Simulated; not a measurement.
Consider the substitution at a C–C bond: `C#CC(=N)Cl` + `N[AsH][SiH3]` → `C#CN[AsH][SiH3]` + `N=CCl`.

Computed with an electronic-structure code on PBE0-D4/def2-TZVP structures; ΔE is electronic, products minus reactants. CCSD(T)/CBS adds triple-zeta CCSD(T) − MP2 to the extrapolated MP2 energy (def2 sets, frozen cores). This one scheme is used for every species. DFT in def2-TZVPP. For As outer-core shells are correlated without core-valence functions, which leaves a few kJ/mol of doubt a bond. Scalar relativity is left out up to krypton. Each species was taken in one conformer, which may not be the lowest.

```tsv
level	ΔE (kJ/mol)
BHLYP-D4	27.6
PBE0	30.8
```

Problem. What does CCSD(T)/CBS give? (Estimate.)

Solution. Computed: +40.4 kJ/mol. The listed levels differ from it by -12.8, -9.6 kJ/mol.

Largest T1 diagnostic among the species: 0.014.

From BLYP to BHLYP (50 % exact exchange), in def2-TZVPP and without D4, ΔE moves by −6.4 kJ/mol. In def2-TZVPP, CCSD(T) changes the Hartree–Fock value by +15.3 kJ/mol (the triples alone add +3.3 kJ/mol) and MP2 changes it by +19.0 kJ/mol. At CCSD(T), def2-SVP lies −5.9 kJ/mol from the extrapolated value and def2-TZVPP −0.5 kJ/mol.

CCSD(T)/CBS has its own doubt, a few kJ/mol and more with outer-core shells, so smaller differences from it don't rank the levels.

Wall times of runs on species here (5 to 11 atoms): PBE0-D4/def2-TZVPP single point (4 runs), 1.2 to 6 s each; PBE0-D4/def2-TZVP vibrational analysis (4 runs), 28 s to 5.2 min each. They ran on 2 to 4 threads of various AMD EPYC and Arm Neoverse processors. The hosts were shared, so the times are rough. The program was a development build.
